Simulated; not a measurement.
All-electron atom: the seaborgium ion Sg5+ in [Rn] 5f14 6d1 (the NIST ground configuration).

Calculated with a radial shooting solver on a logarithmic mesh with Libxc functionals: Dirac Kohn-Sham, PBE, spin-unpolarised, spherical densities, finite nucleus; open shells are shared between the two j in proportion to 2j + 1; Fermi nuclear charge, rms radius 5.97 fm (estimated from 0.836 A^(1/3) + 0.57 fm).

Energy parts (hartree):
part                        energy
total                  -40740.7381
kinetic                 54951.8915
electron-nucleus      -109666.7756
Hartree                 14601.3070
exchange-correlation     -627.1609

Orbitals (lengths in bohr, moments of r in powers of bohr; r(90%) holds 90 % of the orbital's charge):
[
 {"orbital": "1s1/2", "occ.": "2", "eigenvalue (hartree)": "-6069.931", "<r^4>": "8.828e-08", "r(90%)": "0.0205"},
 {"orbital": "2s1/2", "occ.": "2", "eigenvalue (hartree)": "-1202.672", "<r^4>": "0.00001101", "r(90%)": "0.0718"},
 {"orbital": "2p1/2", "occ.": "2", "eigenvalue (hartree)": "-1168.465", "<r^4>": "5.923e-06", "r(90%)": "0.0611"},
 {"orbital": "2p3/2", "occ.": "4", "eigenvalue (hartree)": "-875.5462", "<r^4>": "0.00001509", "r(90%)": "0.0775"},
 {"orbital": "3s1/2", "occ.": "2", "eigenvalue (hartree)": "-318.3586", "<r^4>": "0.0003930", "r(90%)": "0.175"},
 {"orbital": "3p1/2", "occ.": "2", "eigenvalue (hartree)": "-301.9901", "<r^4>": "0.0003217", "r(90%)": "0.167"},
 {"orbital": "3p3/2", "occ.": "4", "eigenvalue (hartree)": "-232.0686", "<r^4>": "0.0006321", "r(90%)": "0.197"},
 {"orbital": "3d3/2", "occ.": "4", "eigenvalue (hartree)": "-206.4096", "<r^4>": "0.0003852", "r(90%)": "0.175"},
 {"orbital": "3d5/2", "occ.": "6", "eigenvalue (hartree)": "-193.6624", "<r^4>": "0.0004605", "r(90%)": "0.183"},
 {"orbital": "4s1/2", "occ.": "2", "eigenvalue (hartree)": "-89.24034", "<r^4>": "0.007492", "r(90%)": "0.362"},
 {"orbital": "4p1/2", "occ.": "2", "eigenvalue (hartree)": "-81.40691", "<r^4>": "0.007322", "r(90%)": "0.361"},
 {"orbital": "4p3/2", "occ.": "4", "eigenvalue (hartree)": "-61.93820", "<r^4>": "0.01318", "r(90%)": "0.418"},
 {"orbital": "4d3/2", "occ.": "4", "eigenvalue (hartree)": "-49.67381", "<r^4>": "0.01279", "r(90%)": "0.417"},
 {"orbital": "4d5/2", "occ.": "6", "eigenvalue (hartree)": "-46.35504", "<r^4>": "0.01482", "r(90%)": "0.432"},
 {"orbital": "4f5/2", "occ.": "6", "eigenvalue (hartree)": "-30.20844", "<r^4>": "0.01284", "r(90%)": "0.418"},
 {"orbital": "4f7/2", "occ.": "8", "eigenvalue (hartree)": "-29.25615", "<r^4>": "0.01377", "r(90%)": "0.426"},
 {"orbital": "5s1/2", "occ.": "2", "eigenvalue (hartree)": "-23.13203", "<r^4>": "0.1150", "r(90%)": "0.714"},
 {"orbital": "5p1/2", "occ.": "2", "eigenvalue (hartree)": "-19.75784", "<r^4>": "0.1288", "r(90%)": "0.735"},
 {"orbital": "5p3/2", "occ.": "4", "eigenvalue (hartree)": "-14.45284", "<r^4>": "0.2343", "r(90%)": "0.854"},
 {"orbital": "5d3/2", "occ.": "4", "eigenvalue (hartree)": "-9.52828", "<r^4>": "0.3345", "r(90%)": "0.936"},
 {"orbital": "5d5/2", "occ.": "6", "eigenvalue (hartree)": "-8.75730", "<r^4>": "0.3946", "r(90%)": "0.975"},
 {"orbital": "6s1/2", "occ.": "2", "eigenvalue (hartree)": "-5.29431", "<r^4>": "2.359", "r(90%)": "1.52"},
 {"orbital": "6p1/2", "occ.": "2", "eigenvalue (hartree)": "-4.18877", "<r^4>": "3.342", "r(90%)": "1.66"},
 {"orbital": "6p3/2", "occ.": "4", "eigenvalue (hartree)": "-3.22387", "<r^4>": "6.742", "r(90%)": "1.98"},
 {"orbital": "5f5/2", "occ.": "6", "eigenvalue (hartree)": "-3.15075", "<r^4>": "1.261", "r(90%)": "1.30"},
 {"orbital": "5f7/2", "occ.": "8", "eigenvalue (hartree)": "-3.01331", "<r^4>": "1.408", "r(90%)": "1.34"},
 {"orbital": "6d3/2", "occ.": "0.4", "eigenvalue (hartree)": "-1.95794", "<r^4>": "18.56", "r(90%)": "2.57"},
 {"orbital": "6d5/2", "occ.": "0.6", "eigenvalue (hartree)": "-1.87104", "<r^4>": "21.88", "r(90%)": "2.68"},
 {"orbital": "7s1/2", "occ.": "0", "eigenvalue (hartree)": "-1.81885", "<r^4>": "50.72", "r(90%)": "3.28"},
 {"orbital": "7p1/2", "occ.": "0", "eigenvalue (hartree)": "-1.51508", "<r^4>": "78.08", "r(90%)": "3.65"},
 {"orbital": "7p3/2", "occ.": "0", "eigenvalue (hartree)": "-1.31245", "<r^4>": "129.6", "r(90%)": "4.14"}
]

The highest occupied level is 6d5/2 at -50.914 eV. The density falls to 0.001 e/bohr^3 at r = 3.11 bohr.

Time and hardware: the run behind this needed 0.22 s of wall time on one thread (processor not recorded).
